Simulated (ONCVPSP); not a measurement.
**Pseudopotential generation for holmium (Ho): ONCV, PBE, fully relativistic.**

holmium (Ho), optimised norm-conserving Vanderbilt (ONCV), made with ONCVPSP 4.0.1 (PBE, fully relativistic). Core [Kr] 4d10 4f10, reference 5s2 5p6 5d1 6s2. Waves: 5s+6s: rc 2.25 bohr, ncon 5, nbas 8, qcut 4.4 1/bohr, 2 projectors; 5p: rc 1.70 bohr, ncon 4, nbas 8, qcut 4.9 1/bohr, 2 projectors, debl 2.9 Ha; 5d: rc 2.95 bohr, ncon 4, nbas 9, qcut 4.6 1/bohr, 2 projectors, debl 3.4 Ha; f scattering state at 0.28 Ha: rc 3.05 bohr, ncon 4, nbas 9, qcut 4 1/bohr, 1 projector. Local part: polynomial inside 1.10 bohr (lpopt 4, dvloc0 2 Ha). Core correction: Teter function, fcfact 3.5, rcfact 1.25.

Open shells are filled in proportion to 2j + 1.

All-electron outer shells of the reference configuration (PBE, scalar-relativistic, ld1.x):

| shell | level (eV) | outermost node (bohr) | outermost maximum (bohr) |
| --- | --- | --- | --- |
| 5s | -54.41 | 0.61 | 1.13 |
| 5p | -29.13 | 0.66 | 1.28 |
| 4f | -9.36 | – | 0.52 |
| 6s | -4.34 | 1.52 | 3.26 |
| 5d | -2.20 | 0.74 | 1.91 |

Does the generator finish with these settings?

Yes, a potential is produced and its reference levels are reproduced.

Estimate the cutoffs (Ha) at which the residual kinetic energy of the hardest occupied pseudo-wave falls to 1 and 0.1 mHa per electron.

22 Ha and 66 Ha.

Does the potential have ghost states?

No bound ghost flagged; GHOST(+) flagged for s at 82.5 eV.

Which valence shell sets the plane-wave cutoff?

5p: 22 Ha for 1 mHa per electron, against 9 Ha for 5s.

Its largest configuration-test error is +20 meV (5s2 5p6 5d1 6s0). 1 of 4 tests not solved or not reliable.

Run time: the ONCVPSP run behind this took 9.7 s on one thread (processor not recorded).
